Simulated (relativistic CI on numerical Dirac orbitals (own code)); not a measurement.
# Md⁴⁺ (5f11) in a crystal field

Calculated by Dirac-Coulomb-Breit CI, separate exchange-only KLI orbitals for each configuration, a model potential for QED, valence Slater integrals scaled by 0.75, one configuration in a parametric crystal field (own radial code).

Field parameters in Wybourne normalisation; cubic f-shell fields have B⁴₄ = √(5/14) B⁴₀ and B⁶₄ = −√(7/2) B⁶₀. The field is a parameter set, without covalency.

S and J are read from ⟨S²⟩ = S(S + 1) and ⟨J²⟩ = J(J + 1) of each level; they are not fictitious spins.

D4h, B20 = -3900, B40 = -1210, B44 = 680, B60 = 880, B64 = 2800 cm⁻¹, the lowest 16 levels:

```csv
E (cm⁻¹),Degeneracy,Irrep,S,J
0.0,2,Γ6,1.40,7.50
70.9,2,Γ7,1.41,7.50
459,2,Γ7,1.41,7.49
857,2,Γ6,1.41,7.49
1094,2,Γ6,1.40,7.49
1133,2,Γ7,1.40,7.49
1358,2,Γ6,1.40,7.49
1594,2,Γ7,1.40,7.49
8920,2,Γ6,0.99,4.54
9145,2,Γ7,0.99,4.52
9374,2,Γ7,1.01,4.60
9392,2,Γ6,0.99,4.60
9938,2,Γ6,1.00,4.61
11812,2,Γ6,1.01,5.49
11867,2,Γ7,1.01,5.49
11916,2,Γ7,1.01,5.46
```

Principal g values of the ground doublet: 0.01, 0.01, 16.44.

Oh, B40 = -6350, B60 = 2440 cm⁻¹, the lowest 10 levels:

| E (cm⁻¹) | Degeneracy | Irrep | S | J |
| --- | --- | --- | --- | --- |
| 0.0 | 2 | Γ7 | 1.41 | 7.49 |
| 241 | 2 | Γ6 | 1.40 | 7.48 |
| 255 | 4 | Γ8 | 1.41 | 7.49 |
| 1792 | 4 | Γ8 | 1.40 | 7.45 |
| 2002 | 4 | Γ8 | 1.39 | 7.44 |
| 8806 | 2 | Γ6 | 0.97 | 4.57 |
| 9510 | 4 | Γ8 | 0.98 | 4.55 |
| 10267 | 4 | Γ8 | 1.02 | 4.62 |
| 11224 | 2 | Γ6 | 1.02 | 5.48 |
| 11549 | 4 | Γ8 | 1.04 | 5.50 |

Principal g values of the ground doublet: 6.76, 6.76, 6.76.

C2v, B20 = -1840, B22 = -690, B40 = 2820, B42 = 720, B44 = -1620, B60 = 790, B62 = 440, B64 = 1900, B66 = 2330 cm⁻¹, the lowest 16 levels:

```tsv
E (cm⁻¹)	Degeneracy	S	J
0.0	2	1.41	7.49
199	2	1.41	7.49
273	2	1.41	7.49
284	2	1.41	7.50
656	2	1.40	7.49
921	2	1.40	7.48
1290	2	1.40	7.49
1652	2	1.40	7.49
8897	2	0.99	4.53
9129	2	0.99	4.53
9246	2	0.99	4.52
9388	2	1.01	4.61
9736	2	1.00	4.52
11355	2	1.02	5.49
11379	2	1.02	5.46
11486	2	1.02	5.51
```

Principal g values of the ground doublet: 4.69, 6.22, 6.79.

The next free-ion level lies 8702 cm⁻¹ above the lowest; the field splits the ground level into components whose J stays near 15/2 as long as their spread is small against that gap.

Levels of this model without a field, named by their leading LS term (the scale mimics covalency, so terms lie below those of the real free ion): ⁴I°15/2 0, ²G°9/2 8702, ²H°11/2 10991, ²P°3/2 13865, ⁴I°13/2 14828, ²D°5/2 21810, ²H°9/2 22252, ⁴G°11/2 24548 cm⁻¹.
